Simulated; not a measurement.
Cost and result up the ladder for ZrCp2MeH (C11H14Zr) (26 atoms). The state is a singlet with charge 0. Geometry: r2SCAN-D4/def2-SVP.

Cartesian coordinates in Å:
```
Zr -0.193 0.178 -0.205
C 0.727 -0.894 -2.305
C -0.410 -1.661 -1.930
C -0.124 -2.277 -0.684
C 1.198 -1.902 -0.297
C 1.724 -1.054 -1.306
H 0.815 -0.276 -3.200
H -1.335 -1.757 -2.498
H -0.792 -2.936 -0.127
H 1.723 -2.235 0.600
H 2.709 -0.587 -1.303
C -1.101 1.734 1.574
C 0.180 1.323 2.025
C 0.131 -0.076 2.259
C -1.194 -0.523 1.976
C -1.958 0.599 1.561
H -1.380 2.746 1.275
H 1.054 1.963 2.145
H 0.952 -0.693 2.630
H -1.560 -1.546 2.076
H -3.010 0.593 1.278
C 0.906 1.978 -0.952
H 1.084 2.856 -0.313
H -0.026 2.205 -1.543
H 1.722 1.893 -1.684
H -1.840 0.347 -1.050
```

The program on 4 threads of Arm Neoverse V2 on a shared host. Times are rough, and most runs start from the orbitals of an earlier one. No level here is sound enough to serve as a yardstick. Binding counts from free atoms at the same level (Zr triplet, C triplet, H doublet; other spins of the atoms weren't run), without zero-point energy or a counterpoise term.

In the def2 sets Zr takes a core potential; there is no spin–orbit coupling. Correlated methods freeze 11 core orbitals; core or outer-core shells of Zr are correlated, in sets that lack core-valence functions. The rows differ in basis, and correlated rows in double-zeta sets carry the largest basis error.

Correlated methods converge slowly with the basis, most of all in double-zeta sets.

| level | functions | wall time | binding energy per atom (eV) | remarks |
| --- | --- | --- | --- | --- |
| MP2/def2-SVP | 255 | 10 s | 4.69 | test for broken spin undecided |
| PBE0-D4/def2-SVP | 255 | 11 s | 4.86 | – |
| PBE0-D4/def2-TZVP | 465 | 28 s | 4.81 | – |
| BHLYP-D4/def2-TZVP | 465 | 29 s | 4.58 | – |
